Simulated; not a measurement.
Values are calculated unless marked as measured or tabulated.
Initial-state core-level shifts of the nobelium ion No2+ when its valence configuration changes from [Rn] 5f14. Code: a radial shooting solver on a logarithmic mesh with Libxc functionals. Model: scalar-relativistic Kohn-Sham, r2SCAN, spin-polarised, spherical densities, finite nucleus; open shells are filled with parallel spins first (spin-orbit coupling, left out, can overturn this in heavy ions); meta-GGA in the generalised Kohn-Sham scheme; Fermi nuclear charge, rms radius 5.9 fm (estimated from 0.836 A^(1/3) + 0.57 fm). Shifts are changes of the shell-averaged eigenvalues in eV (positive: less bound); the change of the density at the nucleus, which sets a Mossbauer isomer shift, is in e/bohr^3, on a base of 1.636e+07.

valence,3p,4p,4d,6p,density at nucleus
5f13.5 7s0.5,-4.033,-4.023,-4.024,-2.460,+360
5f13 7p1,-9.976,-9.950,-9.952,-6.639,+219
5f12 6d2,-13.273,-13.189,-13.188,-6.404,+416
5f12 6d1 7s1,-15.124,-15.037,-15.038,-8.111,+1048
5f13.5 7p0.5,-4.936,-4.927,-4.928,-3.354,+106
5f12.5 6d0.5 7s1,-11.638,-11.584,-11.585,-6.537,+898
5f13 6d1,-6.546,-6.518,-6.518,-3.337,+198
5f11 6d2 7s1,-22.243,-22.066,-22.063,-11.099,+1358
5f13 7s1,-8.196,-8.169,-8.171,-4.902,+757

Run times: 10 timed runs behind this needed 0.41 to 0.43 s of wall time each (median 0.42 s), on one thread (processor not recorded).
